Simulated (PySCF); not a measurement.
**ORD: `C#C[C@H](SC)[S@](C)=O`, C5H8OS2**

Molfile (atoms numbered from 1):
```
C5H8OS2
     RDKit          3D

 16 15  0  0  0  0  0  0  0  0999 V2000
   -1.1859    2.7032    0.2670 C   0  0  0  0  0  0  0  0  0  0  0  0
   -0.5569    1.6847    0.2010 C   0  0  0  0  0  0  0  0  0  0  0  0
    0.2027    0.4835    0.0778 C   0  0  2  0  0  0  0  0  0  0  0  0
    1.9079    0.8622   -0.4873 S   0  0  0  0  0  0  0  0  0  0  0  0
    2.7330   -0.6734    0.0216 C   0  0  0  0  0  0  0  0  0  0  0  0
   -0.5615   -0.6696   -1.2240 S   0  0  0  0  0  4  0  0  0  0  0  0
   -2.2252   -0.7469   -0.4329 C   0  0  0  0  0  0  0  0  0  0  0  0
    0.0514   -1.9712   -0.9568 O   0  0  0  0  0  0  0  0  0  0  0  0
   -1.7357    3.5928    0.3449 H   0  0  0  0  0  0  0  0  0  0  0  0
    0.2643   -0.0779    1.0116 H   0  0  0  0  0  0  0  0  0  0  0  0
    2.7787   -0.7205    1.1068 H   0  0  0  0  0  0  0  0  0  0  0  0
    2.1966   -1.5234   -0.3882 H   0  0  0  0  0  0  0  0  0  0  0  0
    3.7359   -0.6268   -0.3898 H   0  0  0  0  0  0  0  0  0  0  0  0
   -2.6469    0.2508   -0.4179 H   0  0  0  0  0  0  0  0  0  0  0  0
   -2.1284   -1.1484    0.5700 H   0  0  0  0  0  0  0  0  0  0  0  0
   -2.8376   -1.4102   -1.0352 H   0  0  0  0  0  0  0  0  0  0  0  0
  1  2  3  0
  2  3  1  0
  3  4  1  0
  4  5  1  0
  3  6  1  0
  6  7  1  1
  6  8  2  0
  1  9  1  0
  3 10  1  1
  5 11  1  0
  5 12  1  0
  5 13  1  0
  7 14  1  0
  7 15  1  0
  7 16  1  0
M  END
```

Level of theory: PySCF 2.14.0, TDDFT wB97X-D/def2-SVPD circular dichroism and optical rotation, one conformer, gas phase. Geometry: GFN2-xTB.

The molecule is flexible and this is one conformer; a measurement averages over conformers.

Stereocentres: C3 R, S6 S.

Task: What is the specific rotation at 633, 589.3, 546, 436, 405, 365, 355 nm?

Result: [α] in deg dm⁻¹ (g/mL)⁻¹:
| λ (nm) | origin-invariant length gauge | modified velocity gauge | length gauge (centre of mass) | isotropic polarisability (au) |
| --- | --- | --- | --- | --- |
| 633 | -152.0 | -177.5 | -153.3 | 108.8 |
| 589.3 | -178.1 | -208.3 | -179.6 | 109.3 |
| 546 | -211.4 | -247.7 | -213.2 | 109.9 |
| 436 | -359.7 | -424.9 | -362.9 | 112.7 |
| 405 | -433.4 | -513.9 | -437.2 | 114.0 |
| 365 | -572.9 | -683.9 | -578.0 | 116.3 |
| 355 | -619.9 | -741.7 | -625.4 | 117.0 |

Task: And for the mirror image at 589.3 nm?

Result: +178.1 deg dm⁻¹ (g/mL)⁻¹ (origin-invariant length gauge): the same size and the opposite sign.

Task: What is the molar rotation [Φ] = [α]·M/100 of the geometry above at 589.3 nm?

Result: With M = 148.24 g/mol, -264.0 deg cm² dmol⁻¹ (origin-invariant length gauge).

The first excitation lies at 5.27 eV (235 nm) with R = -1.7 × 10⁻⁴⁰ esu² cm² (velocity form).

Timing: the PySCF run behind this (16 atoms in its input) took 3.8 min of wall time on one thread of Arm Neoverse N1, with a peak memory of 1.1 GiB. The host was shared with other jobs, which can slow a run.
